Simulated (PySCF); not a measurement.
A geometry optimisation, step by step.

Compound: [closo-1-(CF3)B12H11]2-, CH₁₁B₁₂F₃ (charge -2).
Bonds: B1–B2, B1–B3, B1–B8, B1–B10, B1–B11, B1–C13, B2–B6, B2–B8, B2–B9, B2–B11, B3–B5, B3–B8, B3–B10, B3–B12, B4–B5, B4–B6, B4–B7, B4–B9, B4–B12, B5–B6, B5–B8, B5–B12, B6–B8, B6–B9, B7–B9, B7–B10, B7–B11, B7–B12, B9–B11, B10–B11, B10–B12, C13–F14, C13–F15, C13–F16. Hydrogens: H17 on B2; H18 on B3; H19 on B4; H20 on B5; H21 on B6; H22 on B7; H23 on B8; H24 on B9; H25 on B10; H26 on B11; H27 on B12.
The ion is multiply charged and has no counter-ions or solvent; whether it holds all its electrons wasn't checked.

Computed by this run: PBE0-D3(BJ)/def2-SVP geometry optimisation, gas phase in PySCF; density fitting, grid level 1; the optimiser is geomeTRIC in internal coordinates, started from a GFN2-xTB structure with every atom displaced at random (about 0.03 Å). 7 of its 19 geometries are shown. The frame can shift and turn from step to step; on so coarse a grid that alone can change the energy by a few meV, and forces under 0.02 eV/Å are noise.

Step 0: E = -17458.9393 eV, largest atomic force 4.865 eV/Å
```
atom  x, y, z in Å  |  force x, y, z in eV/Å
B1     -0.984   -0.658    0.172   -4.064   1.478  -0.186
B2      0.244   -0.746    1.335    0.661   0.679   0.346
B3     -1.071    1.025   -0.592    2.253  -0.844   0.868
B4      1.944    1.033   -0.291   -4.414  -1.933   0.666
B5      0.348    1.870    0.130    0.293   1.397   0.265
B6      1.126    0.821    1.327    0.334  -0.210  -0.682
B7      1.425   -0.381   -1.277    0.011  -0.051   0.117
B8     -0.582    0.824    1.150   -1.087  -0.632  -0.462
B9      1.777   -0.576    0.503   -0.065  -0.048  -1.277
B10    -0.376   -0.383   -1.428    0.509   0.127  -0.558
B11     0.393   -1.475   -0.252    1.410   0.777  -0.457
B12     0.535    1.164   -1.433   -0.160  -1.069   0.565
C13    -2.533   -1.333    0.343    2.918  -2.555   1.782
F14    -2.714   -2.469   -0.401    0.300  -0.019  -0.328
F15    -3.620   -0.672    0.150   -1.613   2.046  -0.558
F16    -2.690   -1.837    1.658    0.152   0.453  -0.621
H17     0.163   -1.378    2.328   -0.136  -0.472   0.678
H18    -2.042    1.617   -0.906   -0.712   0.255  -0.261
H19     2.889    1.588   -0.434    2.778   1.561  -0.393
H20     0.267    3.113    0.333    0.168  -0.746  -0.188
H21     1.633    1.235    2.302    0.436   0.393   0.923
H22     2.149   -0.854   -2.178   -0.346   0.236   0.457
H23    -1.340    1.254    1.969   -0.245   0.082   0.452
H24     2.773   -1.158    0.786    0.562  -0.372   0.428
H25    -0.868   -0.839   -2.436   -0.165  -0.072  -0.073
H26     0.396   -2.622   -0.433    0.077  -1.349  -0.126
H27     0.606    1.790   -2.402    0.146   0.887  -1.377
```

Step 3: E = -17459.9702 eV, largest atomic force 0.443 eV/Å
```
atom  x, y, z in Å  |  force x, y, z in eV/Å
B1     -1.051   -0.636    0.188   -0.208   0.374  -0.110
B2      0.267   -0.733    1.363    0.116   0.054   0.074
B3     -1.038    0.985   -0.570    0.124   0.144   0.068
B4      1.839    1.028   -0.301    0.223   0.382   0.017
B5      0.333    1.887    0.129   -0.022  -0.040   0.157
B6      1.133    0.834    1.326    0.074  -0.049   0.117
B7      1.395   -0.384   -1.275   -0.025  -0.086   0.035
B8     -0.636    0.802    1.162   -0.105  -0.153  -0.083
B9      1.792   -0.577    0.462    0.117  -0.126  -0.218
B10    -0.380   -0.410   -1.445    0.118  -0.194  -0.004
B11     0.434   -1.485   -0.257   -0.025  -0.083   0.004
B12     0.497    1.140   -1.470   -0.081   0.033  -0.233
C13    -2.479   -1.353    0.400    0.038  -0.078  -0.118
F14    -2.678   -2.447   -0.390    0.008   0.014   0.074
F15    -3.544   -0.550    0.130   -0.010  -0.062   0.041
F16    -2.710   -1.801    1.663    0.006  -0.031   0.043
H17     0.192   -1.388    2.387   -0.051  -0.002  -0.084
H18    -2.051    1.563   -0.910    0.007  -0.087  -0.029
H19     2.889    1.650   -0.474   -0.230  -0.200   0.037
H20     0.280    3.090    0.297    0.035   0.065  -0.055
H21     1.678    1.279    2.327   -0.052  -0.017  -0.095
H22     2.114   -0.830   -2.149    0.054   0.019  -0.029
H23    -1.400    1.217    2.014    0.069  -0.011   0.018
H24     2.823   -1.151    0.778   -0.085   0.057   0.104
H25    -0.897   -0.878   -2.441   -0.076   0.024   0.036
H26     0.471   -2.694   -0.421   -0.028   0.115   0.061
H27     0.573    1.797   -2.502    0.009  -0.061   0.170
```

Step 6: E = -17460.0029 eV, largest atomic force 0.117 eV/Å
```
atom  x, y, z in Å  |  force x, y, z in eV/Å
B1     -1.065   -0.607    0.187    0.071   0.009  -0.045
B2      0.273   -0.699    1.355    0.009  -0.017   0.000
B3     -1.041    0.996   -0.583   -0.079   0.063  -0.030
B4      1.826    1.049   -0.327   -0.056  -0.044  -0.011
B5      0.326    1.905    0.108   -0.047  -0.048   0.036
B6      1.136    0.857    1.304   -0.040  -0.037  -0.035
B7      1.387   -0.388   -1.289   -0.011  -0.007  -0.005
B8     -0.642    0.820    1.147    0.044   0.040   0.032
B9      1.793   -0.561    0.440   -0.023   0.048  -0.027
B10    -0.391   -0.422   -1.448    0.056  -0.032   0.023
B11     0.427   -1.470   -0.250   -0.035   0.018   0.015
B12     0.479    1.134   -1.496    0.008  -0.069   0.080
C13    -2.445   -1.398    0.449   -0.025   0.012   0.040
F14    -2.600   -2.520   -0.304   -0.005  -0.008  -0.015
F15    -3.570   -0.671    0.204    0.054  -0.019  -0.008
F16    -2.603   -1.830    1.731    0.000  -0.005  -0.006
H17     0.185   -1.356    2.372   -0.011  -0.018   0.011
H18    -2.063    1.546   -0.939   -0.016  -0.011  -0.011
H19     2.865    1.648   -0.509    0.103   0.047  -0.029
H20     0.288    3.115    0.246   -0.002  -0.011  -0.025
H21     1.680    1.312    2.292    0.014   0.027   0.026
H22     2.113   -0.831   -2.161   -0.008   0.021   0.002
H23    -1.386    1.235    2.014    0.003   0.018   0.010
H24     2.812   -1.122    0.799    0.018  -0.003   0.026
H25    -0.942   -0.896   -2.422   -0.019   0.021  -0.004
H26     0.451   -2.677   -0.376   -0.009  -0.042  -0.002
H27     0.554    1.786   -2.519    0.004   0.047  -0.048
```

Step 9: E = -17460.0060 eV, largest atomic force 0.050 eV/Å
```
atom  x, y, z in Å  |  force x, y, z in eV/Å
B1     -1.048   -0.622    0.206   -0.002  -0.025   0.039
B2      0.301   -0.677    1.362   -0.008   0.007  -0.003
B3     -1.072    0.972   -0.583    0.020  -0.028   0.014
B4      1.802    1.079   -0.362    0.017   0.011   0.004
B5      0.287    1.909    0.083    0.012   0.026  -0.009
B6      1.132    0.895    1.281    0.017   0.016   0.012
B7      1.378   -0.379   -1.298    0.004  -0.006   0.008
B8     -0.644    0.827    1.148   -0.017  -0.016  -0.011
B9      1.808   -0.519    0.427    0.011  -0.011   0.012
B10    -0.398   -0.448   -1.435   -0.019   0.003  -0.015
B11     0.449   -1.466   -0.234    0.025  -0.006   0.000
B12     0.440    1.123   -1.511   -0.001   0.030  -0.039
C13    -2.405   -1.444    0.489    0.013  -0.001  -0.022
F14    -2.543   -2.575   -0.257    0.001   0.008   0.006
F15    -3.544   -0.742    0.246   -0.032   0.010   0.001
F16    -2.544   -1.872    1.774    0.004  -0.003   0.006
H17     0.231   -1.327    2.386    0.006   0.007  -0.004
H18    -2.111    1.491   -0.940    0.004  -0.001   0.002
H19     2.836    1.694   -0.569   -0.045  -0.018   0.009
H20     0.229    3.121    0.196    0.001   0.005   0.002
H21     1.680    1.378    2.257   -0.006  -0.005  -0.013
H22     2.103   -0.811   -2.176    0.001  -0.003  -0.005
H23    -1.379    1.244    2.022   -0.003  -0.004  -0.006
H24     2.840   -1.053    0.793   -0.005   0.004  -0.011
H25    -0.959   -0.936   -2.397    0.004  -0.002   0.001
H26     0.487   -2.676   -0.343    0.003   0.017   0.001
H27     0.492    1.770   -2.543   -0.003  -0.017   0.020
```

Step 12: E = -17460.0081 eV, largest atomic force 0.071 eV/Å
```
atom  x, y, z in Å  |  force x, y, z in eV/Å
B1     -1.003   -0.677    0.248   -0.038  -0.010  -0.004
B2      0.369   -0.625    1.377   -0.009   0.021  -0.016
B3     -1.134    0.889   -0.581    0.054  -0.010  -0.008
B4      1.730    1.164   -0.426    0.036   0.037  -0.007
B5      0.181    1.922    0.029    0.014   0.007  -0.028
B6      1.107    0.990    1.235   -0.009   0.008   0.003
B7      1.374   -0.340   -1.314    0.009   0.016  -0.023
B8     -0.664    0.818    1.143   -0.011  -0.012  -0.021
B9      1.846   -0.407    0.405   -0.014  -0.023   0.019
B10    -0.396   -0.512   -1.412   -0.030   0.023   0.017
B11     0.532   -1.448   -0.201   -0.022   0.017  -0.007
B12     0.347    1.101   -1.546   -0.020   0.005   0.008
C13    -2.318   -1.551    0.567   -0.048   0.028  -0.027
F14    -2.426   -2.693   -0.167    0.002   0.003   0.004
F15    -3.492   -0.898    0.342    0.059  -0.036   0.017
F16    -2.413   -1.973    1.857    0.002  -0.015   0.016
H17     0.356   -1.250    2.418    0.010   0.005   0.007
H18    -2.209    1.333   -0.931   -0.003   0.013   0.004
H19     2.720    1.830   -0.673   -0.010   0.000   0.011
H20     0.058    3.132    0.105   -0.003  -0.004   0.019
H21     1.646    1.533    2.183    0.006  -0.009   0.009
H22     2.103   -0.750   -2.199    0.005  -0.010   0.013
H23    -1.406    1.219    2.019   -0.006  -0.012   0.005
H24     2.915   -0.868    0.763    0.005  -0.005  -0.008
H25    -0.954   -1.049   -2.349    0.014  -0.025   0.005
H26     0.635   -2.657   -0.279    0.010  -0.005   0.004
H27     0.342    1.723   -2.593   -0.001  -0.008  -0.012
```

Step 15: E = -17460.0106 eV, largest atomic force 0.077 eV/Å
```
atom  x, y, z in Å  |  force x, y, z in eV/Å
B1     -0.975   -0.720    0.252    0.001   0.034  -0.034
B2      0.392   -0.593    1.380    0.008  -0.021   0.021
B3     -1.169    0.835   -0.591   -0.046   0.004  -0.013
B4      1.679    1.241   -0.433   -0.031  -0.039  -0.001
B5      0.097    1.932    0.013   -0.003  -0.025   0.005
B6      1.059    1.050    1.229   -0.007  -0.004  -0.008
B7      1.389   -0.286   -1.311   -0.010   0.015   0.003
B8     -0.704    0.795    1.133    0.014   0.029   0.018
B9      1.859   -0.320    0.410    0.005   0.020  -0.009
B10    -0.373   -0.539   -1.408    0.024   0.006  -0.002
B11     0.594   -1.421   -0.190   -0.007  -0.020   0.001
B12     0.300    1.106   -1.557    0.021  -0.014   0.028
C13    -2.250   -1.651    0.577    0.051  -0.037   0.044
F14    -2.318   -2.788   -0.170   -0.002  -0.010  -0.016
F15    -3.452   -1.047    0.379   -0.038   0.023  -0.009
F16    -2.306   -2.094    1.864    0.001   0.008  -0.025
H17     0.411   -1.207    2.428   -0.003  -0.002   0.000
H18    -2.261    1.234   -0.942    0.002  -0.001   0.002
H19     2.637    1.949   -0.679    0.027   0.015  -0.008
H20    -0.080    3.134    0.087   -0.009   0.000   0.000
H21     1.574    1.618    2.175   -0.003   0.003   0.002
H22     2.139   -0.676   -2.187    0.001   0.001   0.001
H23    -1.467    1.164    2.005    0.004   0.006   0.000
H24     2.947   -0.735    0.767   -0.001   0.002   0.007
H25    -0.899   -1.116   -2.340    0.002   0.004  -0.002
H26     0.755   -2.624   -0.257    0.002  -0.001  -0.001
H27     0.268    1.714   -2.612   -0.002   0.006  -0.003
```

Step 18: E = -17460.0108 eV, largest atomic force 0.022 eV/Å
```
atom  x, y, z in Å  |  force x, y, z in eV/Å
B1     -0.969   -0.734    0.234    0.012   0.015   0.001
B2      0.383   -0.596    1.381    0.000  -0.008  -0.001
B3     -1.177    0.823   -0.601   -0.018  -0.011   0.008
B4      1.664    1.270   -0.404    0.003   0.004   0.007
B5      0.065    1.933    0.027   -0.002   0.011   0.012
B6      1.027    1.058    1.248    0.008  -0.003   0.003
B7      1.408   -0.254   -1.295    0.002  -0.014   0.011
B8     -0.731    0.779    1.130    0.004  -0.012   0.004
B9      1.857   -0.294    0.431    0.007   0.007  -0.006
B10    -0.348   -0.532   -1.417    0.011  -0.016  -0.007
B11     0.616   -1.409   -0.193    0.009  -0.005   0.012
B12     0.301    1.122   -1.545    0.007   0.011  -0.016
C13    -2.227   -1.694    0.538    0.015  -0.010  -0.008
F14    -2.272   -2.820   -0.228    0.000   0.009   0.004
F15    -3.440   -1.108    0.344   -0.018   0.004  -0.005
F16    -2.280   -2.157    1.816   -0.003  -0.002   0.003
H17     0.400   -1.216    2.425   -0.006  -0.003  -0.004
H18    -2.270    1.210   -0.961    0.001  -0.004  -0.003
H19     2.617    1.995   -0.634   -0.014  -0.011   0.001
H20    -0.133    3.131    0.110    0.000   0.002  -0.008
H21     1.521    1.626    2.206   -0.006   0.004  -0.004
H22     2.176   -0.628   -2.164   -0.002   0.005  -0.005
H23    -1.508    1.131    1.996    0.001   0.006  -0.003
H24     2.947   -0.695    0.799   -0.003   0.003   0.005
H25    -0.850   -1.113   -2.359   -0.006   0.011  -0.004
H26     0.798   -2.609   -0.267   -0.004   0.004  -0.003
H27     0.272    1.736   -2.597    0.001   0.003   0.010
```

**Question.** Summarise the path.

**Answer.** The energy falls by 24.71 kcal/mol from step 0 to step 18; nine tenths of that is first reached at step 2. It never rises by more than 0.2 meV. The largest force goes from 4.865 to 0.022 eV/Å. Among the bonds B1–B11 changes most, from 1.657 to 1.775 Å; the atoms move by 0.062 Å rms after alignment.

**Question.** Follow the three bonds and two angles with the largest change from start to end.

**Answer.** 
```tsv
step	E above end (kcal/mol)	largest force (eV/Å)	B1–B11 (Å)	B4–H19 (Å)	B1–C13 (Å)	B3–B1–C13 (°)	B1–C13–F15 (°)
0	24.71	4.865	1.657	1.105	1.698	111.1	123.4
1	6.39	2.209	1.703	1.204	1.610	113.0	116.5
2	2.35	1.059	1.742	1.232	1.608	115.4	115.6
3	0.94	0.443	1.768	1.233	1.611	117.7	113.9
4	0.50	0.318	1.777	1.224	1.612	119.3	114.1
5	0.27	0.151	1.780	1.215	1.612	120.8	114.5
6	0.18	0.117	1.779	1.213	1.611	121.6	114.6
7	0.14	0.086	1.776	1.216	1.611	121.9	114.5
8	0.12	0.052	1.775	1.218	1.611	121.8	114.4
9	0.11	0.050	1.775	1.220	1.611	121.6	114.3
10	0.10	0.070	1.775	1.221	1.611	121.3	114.2
11	0.08	0.080	1.775	1.221	1.611	120.9	114.2
12	0.06	0.071	1.776	1.219	1.611	120.7	114.2
13	0.04	0.047	1.776	1.217	1.611	120.6	114.3
14	0.02	0.048	1.776	1.216	1.611	120.8	114.4
15	0.00	0.077	1.775	1.217	1.611	121.0	114.4
16	0.00	0.083	1.775	1.218	1.611	121.2	114.4
17	0.01	0.053	1.775	1.219	1.611	121.3	114.4
18	0.00	0.022	1.775	1.219	1.611	121.3	114.4
```

What follows is the cost of the whole optimisation. Hardware: one thread of an Arm Neoverse N1, shared host with 64 logical CPUs at a one-minute load of 9.3. Cost: 32 min of wall time, 1.8 GiB resident at most.
